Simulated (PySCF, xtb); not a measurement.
B(H)2(F)(HNMe2) (C2H9BFN), SMILES BF.CNC (of its parts, which are bonded in the computed structure), neutral, multiplicity 1.

xtb with GFN2-xTB at its own geometry gives an orbital gap of 9.39 eV and a dipole moment of 6.33 D.

Geometry optimised at PBE-D3(BJ)/def2-SVP. The structure was generated by enumeration; whether it is a known compound was not checked.

**Question.** What does PySCF with PBE/def2-TZVP give? (An estimate is asked for; the answer gives what the named calculation found.)

**Answer.** gap 5.55 eV (levels -5.93 and -0.38 eV), dipole 5.39 D.
